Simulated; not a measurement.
The numbers below are computed, except where a source is named.
The chlorine ion Cl4+, 13 electrons, occupied as [He] 2s2 2p5.75 3s2 3p1 3d0.25 (fractional occupations, a model configuration).

Code: a radial shooting solver on a logarithmic mesh with Libxc functionals. Model: non-relativistic Kohn-Sham, PBEsol, spin-polarised, spherical densities, point nucleus; open shells are filled with parallel spins first.

Energy parts (Ry):
part                       energy
total                  -905.05463
kinetic                 904.03387
electron-nucleus      -2091.17607
Hartree                 332.55419
exchange-correlation    -50.46662

Orbitals (lengths in bohr, moments of r in powers of bohr):
[
 {"orbital": "1s up", "occ.": "1", "eigenvalue (Ry)": "-206.8069", "<r^2>": "0.01125", "<r^4>": "0.0003255", "<r>": "0.09150", "<1/r>": "16.54"},
 {"orbital": "1s down", "occ.": "1", "eigenvalue (Ry)": "-206.7473", "<r^2>": "0.01124", "<r^4>": "0.0003252", "<r>": "0.09147", "<1/r>": "16.54"},
 {"orbital": "2s up", "occ.": "1", "eigenvalue (Ry)": "-23.61245", "<r^2>": "0.2326", "<r^4>": "0.09678", "<r>": "0.4428", "<1/r>": "3.313"},
 {"orbital": "2s down", "occ.": "1", "eigenvalue (Ry)": "-23.51954", "<r^2>": "0.2326", "<r^4>": "0.09661", "<r>": "0.4429", "<1/r>": "3.310"},
 {"orbital": "2p up", "occ.": "3", "eigenvalue (Ry)": "-19.34125", "<r^2>": "0.2008", "<r^4>": "0.08502", "<r>": "0.4021", "<1/r>": "3.233"},
 {"orbital": "2p down", "occ.": "2.75", "eigenvalue (Ry)": "-19.23225", "<r^2>": "0.2009", "<r^4>": "0.08496", "<r>": "0.4023", "<1/r>": "3.230"},
 {"orbital": "3s up", "occ.": "1", "eigenvalue (Ry)": "-5.58383", "<r^2>": "2.039", "<r^4>": "6.356", "<r>": "1.338", "<1/r>": "1.040"},
 {"orbital": "3s down", "occ.": "1", "eigenvalue (Ry)": "-5.40646", "<r^2>": "2.057", "<r^4>": "6.511", "<r>": "1.343", "<1/r>": "1.038"},
 {"orbital": "3p up", "occ.": "1", "eigenvalue (Ry)": "-4.54684", "<r^2>": "2.320", "<r^4>": "8.537", "<r>": "1.418", "<1/r>": "0.9566"},
 {"orbital": "3p down", "occ.": "0", "eigenvalue (Ry)": "-4.37413", "<r^2>": "2.357", "<r^4>": "8.887", "<r>": "1.428", "<1/r>": "0.9521"},
 {"orbital": "3d up", "occ.": "0.25", "eigenvalue (Ry)": "-3.04827", "<r^2>": "2.884", "<r^4>": "14.69", "<r>": "1.565", "<1/r>": "0.7752"},
 {"orbital": "3d down", "occ.": "0", "eigenvalue (Ry)": "-2.89463", "<r^2>": "2.983", "<r^4>": "15.91", "<r>": "1.589", "<1/r>": "0.7679"}
]

The highest occupied level is 3d up at -41.474 eV. The configuration is held as typed, so some empty levels lie below it. The spin density at the nucleus is -0.2767 e/bohr^3 (1s -0.5541, 2s 0.2432, 3s 0.0342), a Fermi contact field of -14.5 T. The electron density at the nucleus is 3229 e/bohr^3. Summed over all electrons, <r^2> = 8.780 bohr^2, which gives a Langevin (diamagnetic) susceptibility term of -6.95 x 10^-6 cm^3/mol.

Cost: the calculation behind this needed 0.1 s of wall time on one thread (processor not recorded).
